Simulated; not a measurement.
Several settings on one geometry of diborane 1,1-di Me (C2H10B2) (that of the charge 0 singlet, PBE0-D4/def2-SVP). The program on 4 threads of Arm Neoverse V2 on a shared host; times are rough.

```csv
atom,x (Å),y (Å),z (Å)
B1,0.0198,-0.0140,0.0593
C2,-0.8487,0.4505,1.2972
C3,1.3690,-0.8154,0.2586
H4,-0.7754,-0.6612,-0.8527
B5,-0.5348,0.3749,-1.5988
H6,-1.5646,0.9849,-1.7443
H7,0.1322,0.0195,-2.5383
H8,0.2268,1.0457,-0.7875
H9,-0.2503,1.1037,1.9543
H10,-1.1307,-0.4214,1.9109
H11,-1.7678,0.9894,1.0260
H12,1.1747,-1.7507,0.8099
H13,2.0665,-0.2335,0.8841
H14,1.8832,-1.0724,-0.6786
```

Totals from different functionals, basis sets or treatments of relativity can't be compared as stabilities.

The 6-31G sets use Cartesian d functions. Correlated methods freeze 4 core orbitals. In CCSD on the charge 0 triplet the largest single amplitude is 0.55, so its Hartree–Fock determinant may place the open shell otherwise than the density functionals do.

The spins typed aren't always the lowest for that charge.

Task: Give the basis size and estimate the energy, ⟨S²⟩, dipole and time of these runs.

```csv
run,method,charge,state,further keys
1,RKS ωPBEh/6-31++G**,0,singlet,scf: {lower_state_search: off}; forces asked
2,RKS B97/6-31G,0,singlet,scf: {omitted_lower_state_checks: [starts]}; forces asked
3,"UHF, ccsd/6-31G*",0,triplet,scf: {omitted_lower_state_checks: [starts]}
```

Result: 
```json
{"run": "1", "functions": "136", "energy (Eh)": "-131.7758", "⟨S²⟩": "–", "dipole (D)": "0.99", "wall time": "1.3 s"}
{"run": "2", "functions": "56", "energy (Eh)": "-131.8540", "⟨S²⟩": "–", "dipole (D)": "1.09", "wall time": "1.4 s"}
{"run": "3", "functions": "80", "energy (Eh)": "-131.1334", "⟨S²⟩": "2.02", "dipole (D)": "–", "wall time": "19 s"}
```

At UHF, ccsd/6-31G* T1 of the charge 0 triplet is large (up to 0.086), so the single-reference result is doubtful.
